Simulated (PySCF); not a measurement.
Cl2Te (SMILES Cl[Te]Cl), singlet, at a GFN2-xTB geometry (core potentials on Te); PBE0/def2-SVP, IEF-PCM(water) (PySCF).

Starting point, a job that works:

Here is a job for PySCF.
```python
from pyscf import gto, scf, dft, solvent

mol = gto.M(
    atom='''
Te    0.01895166   -0.01532053    0.61408441
Cl    1.07835709    1.35677843   -0.94009723
Cl   -1.13632687   -1.30991564   -0.93827862
''',
    basis='def2-svp',
    ecp={'Te': 'def2-svp'},
    verbose=3,
)

mf = dft.RKS(mol)
mf.xc = 'pbe0'
mf = mf.PCM()
mf.with_solvent.method = 'IEF-PCM'
mf.with_solvent.eps = 78.3553
mf.kernel()
```

It converges to -1187.86130 Eh.

Edit:
```diff
 mf.with_solvent.method = 'IEF-PCM'
-mf.with_solvent.eps = 78.3553
+mf.with_solvent.eps = 'water'
 mf.kernel()
```

What does the program do after this edit?

Eps was given the solvent's name. The run stops with an error: `TypeError: unsupported operand type(s) for -: 'str' and 'float'`.

Edit:
```diff
 mf.xc = 'pbe0'
-mf = mf.PCM()
-mf.with_solvent.method = 'IEF-PCM'
-mf.with_solvent.eps = 78.3553
+mf.PCM()
 mf.kernel()
```

What happens when this is run?

mf.PCM() returns a new object, which wasn't kept. The run ends without an error, but with the wrong result: -1187.85611 Eh against -1187.86130 Eh for the correct input (3.26 kcal/mol).

Edit:
```diff
 mf.with_solvent.method = 'IEF-PCM'
-mf.with_solvent.eps = 78.3553
+mf.with_solvent.eps = 1.78
 mf.kernel()
```

Predict the outcome of the edited job.

The optical dielectric constant of water was typed for the static one. The run ends without an error, but with the wrong result: -1187.85772 Eh against -1187.86130 Eh for the correct input (2.25 kcal/mol).
